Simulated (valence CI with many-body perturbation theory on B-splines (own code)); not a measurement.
The numbers below are computed, except where a source is named.
**Level structure of Og LXXXVII**

Level of theory: relativistic CI+MBPT: four valence electrons over a frozen Dirac-Fock core [Ar] 3d10, radial functions for each j: 9 s, 9 p, 8 d, 6 f, 3 g, 1 h, with the one-electron correlation potential Σ1 (screened to all orders), the two-electron term Σ2, the three-electron term Σ3, Breit, model QED; selected single and double excitations, second order for the rest, scaled by the run's own slope (own B-spline code, finite nucleus).

The last digits are not significant, and no measured levels were compared; by estimate large intervals hold to a few tenths of a per cent, small ones and those within an open d or f shell to about a per cent. The start configuration was taken from a lighter ion of the sequence.

Levels 1 to 33 of 33, with energies above the lowest level, (4s^2 4p1/2^2) J=0. "Leading %" is the weight of the configuration and term that name the level; weights of strongly mixed levels are sums over their largest components and can fall short, so below about 35 % the name and the second component can differ from the true leading terms, or belong to a minority configuration. In the jj column 3d3/2^4 stands for four electrons in 3d with j = 3/2.

```tsv
No.	Configuration	Term	J	E (eV)	Leading %	Second component	g	Leading jj
1	4s2.4p2	3P	0	0.0	67	33 % 4s2.4p2 1S		4s^2 4p1/2^2 (100 %)
2	4s2.4p2	3P	1	1310.5	100		1.486	4s^2 4p1/2 4p3/2 (100 %)
3	4s2.4p2	1D	2	1317.4	66	34 % 4s2.4p2 3P	1.150	4s^2 4p1/2 4p3/2 (100 %)
4	4s.4p3	3P°	2	1532.7	49	23 % 4s.4p3 5S°	1.490	4s 4p1/2^2 4p3/2 (99 %)
5	4s.4p3	1P°	1	1558.3	31	28 % 4s.4p3 3D°	1.126	4s 4p1/2^2 4p3/2 (95 %)
6	4s2.4p.4d	3F°	2	1629.3	75	20 % 4s2.4p.4d 1D°	0.747	4s^2 4p1/2 4d3/2 (100 %)
7	4s2.4p.4d	3D°	1	1666.5	48	31 % 4s2.4p.4d 1P°	0.834	4s^2 4p1/2 4d3/2 (95 %)
8	4s.4p2.4d	3D	1	1854.1	49	33 % 4s.4p2.4d 5F	0.474	4s 4p1/2^2 4d3/2 (100 %)
9	4s.4p2.4d	3D	2	1862.4	30	15 % 4s.4p2.4d 3F	1.094	4s 4p1/2^2 4d3/2 (100 %)
10	4s2.4p.4d	3P°	2	1869.3	48	35 % 4s2.4p.4d 3D°	1.276	4s^2 4p1/2 4d5/2 (99 %)
11	4s2.4p.4d	3F°	3	1872.2	46	32 % 4s2.4p.4d 1F°	1.095	4s^2 4p1/2 4d5/2 (100 %)
12	4s.4p2.4d	3D	3	2089.4	39	16 % 4s.4p2.4d 5D	1.321	4s 4p1/2^2 4d5/2 (99 %)
13	4s.4p2.4d	3D	2	2104.7	26	23 % 4s.4p2.4d 3F	1.041	4s 4p1/2^2 4d5/2 (99 %)
14	4s2.4p.4f	3G	3	2199.5	73	19 % 4s2.4p.4f 1F	0.808	4s^2 4p1/2 4f5/2 (100 %)
15	4s2.4p.4f	3F	2	2213.7	45	32 % 4s2.4p.4f 1D	0.875	4s^2 4p1/2 4f5/2 (99 %)
16	4s2.4p.4f	3D	3	2279.8	53	30 % 4s2.4p.4f 3F	1.190	4s^2 4p1/2 4f7/2 (99 %)
17	4s2.4p.4f	3G	4	2281.0	42	32 % 4s2.4p.4f 1G	1.068	4s^2 4p1/2 4f7/2 (100 %)
18	4s.4p2.4f	3F°	2	2425.1	47	30 % 4s.4p2.4f 5G°	0.647	4s 4p1/2^2 4f5/2 (100 %)
19	4s.4p2.4f	3F°	3	2428.9	30	15 % 4s.4p2.4f 3G°	1.041	4s 4p1/2^2 4f5/2 (99 %)
20	4s.4p2.4f	3F°	4	2501.6	41	17 % 4s.4p2.4f 5D°	1.239	4s 4p1/2^2 4f7/2 (100 %)
21	4s.4p2.4f	3F°	3	2509.7	26	22 % 4s.4p2.4f 3G°	1.013	4s 4p1/2^2 4f7/2 (99 %)
22	4s2.4p2	3P	2	2635.2	66	34 % 4s2.4p2 1D	1.315	4s^2 4p3/2^2 (99 %)
23	4s2.4p2	1S	0	2652.4	67	33 % 4s2.4p2 3P		4s^2 4p3/2^2 (99 %)
24	4s.4p3	3D°	2	2831.7	50	47 % 4s.4p3 5S°	1.544	4s 4p1/2 4p3/2^2 (99 %)
25	4s.4p3	3D°	3	2850.3	99		1.313	4s 4p1/2 4p3/2^2 (99 %)
26	4s.4p3	3P°	0	2859.2	96			4s 4p1/2 4p3/2^2 (96 %)
27	4s.4p3	3P°	1	2876.1	31	28 % 4s.4p3 3S°	1.303	4s 4p1/2 4p3/2^2 (96 %)
28	4s.4p3	1D°	2	2876.5	72	14 % 4s.4p3 3D°	1.084	4s 4p1/2 4p3/2^2 (94 %)
29	4s.4p3	3P°	1	2879.7	35	26 % 4s.4p3 3S°	1.320	4s 4p1/2 4p3/2^2 (99 %)
30	4s2.4p.4d	3D°	2	2970.9	49	20 % 4s2.4p.4d 1D°	1.046	4s^2 4p3/2 4d3/2 (93 %)
31	4s2.4p.4d	3F°	3	2973.9	52	38 % 4s2.4p.4d 1F°	1.059	4s^2 4p3/2 4d3/2 (99 %)
32	4s2.4p.4d	3P°	0	2975.3	96			4s^2 4p3/2 4d3/2 (96 %)
33	4s2.4p.4d	3P°	1	2975.4	53	38 % 4s2.4p.4d 3D°	1.071	4s^2 4p3/2 4d3/2 (96 %)
```

The ionisation energy to 4s2.4p 2P°_1/2 of the next ion comes out as 9008.1 eV. All 33 levels together are meant to be complete up to 3092.9 eV.

Time and hardware: the run behind this took 47 s (wall time) on one thread of Arm Neoverse V1. The host was shared, so the time is rough.
